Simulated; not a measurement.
A structure relaxed at PBE0-D4/def2-TZVP, charge 0, multiplicity 1:

| atom | x (Å) | y (Å) | z (Å) |
| --- | --- | --- | --- |
| C1 | 0.674 | 2.649 | -0.841 |
| O2 | 0.573 | 1.691 | 0.190 |
| Si3 | -0.004 | 0.178 | 0.012 |
| O4 | 0.833 | -0.733 | -1.044 |
| C5 | 2.086 | -1.328 | -0.773 |
| O6 | 0.122 | -0.555 | 1.459 |
| C7 | -0.432 | -0.044 | 2.652 |
| S8 | -1.986 | 0.335 | -0.701 |
| C9 | -2.316 | -1.419 | -1.046 |
| H10 | 1.280 | 2.276 | -1.673 |
| H11 | -0.312 | 2.925 | -1.226 |
| H12 | 1.153 | 3.539 | -0.430 |
| H13 | 2.046 | -1.937 | 0.134 |
| H14 | 2.865 | -0.569 | -0.653 |
| H15 | 2.347 | -1.965 | -1.620 |
| H16 | 0.069 | 0.881 | 2.951 |
| H17 | -0.298 | -0.791 | 3.436 |
| H18 | -1.503 | 0.158 | 2.536 |
| H19 | -1.615 | -1.798 | -1.788 |
| H20 | -2.252 | -2.013 | -0.136 |
| H21 | -3.330 | -1.477 | -1.440 |

Task: Give its formula and SMILES.

Result: C4H12O3SSi, `CO[Si](OC)(OC)SC`.

Task: Point group (tolerance 0.08 Å, 0.16 Å for H)?

Result: C1.

Task: Summarise the bond lengths by kind.

Result: 3 × C–O 1.411 to 1.413 Å; 12 × C–H 1.088 to 1.095 Å; 3 × O–Si 1.626 to 1.629 Å; 1 × S–Si 2.112 Å; 1 × C–S 1.818 Å.

Results of the Gaussian-basis code of the program.

Wall time of a run on this molecule (21 atoms): PBE0-D4/def2-TZVP relaxation, 41 s. It ran on one NVIDIA H100 GPU, with 6 threads (processor not recorded). The GPU was shared, so the time is rough. The program was a development build.
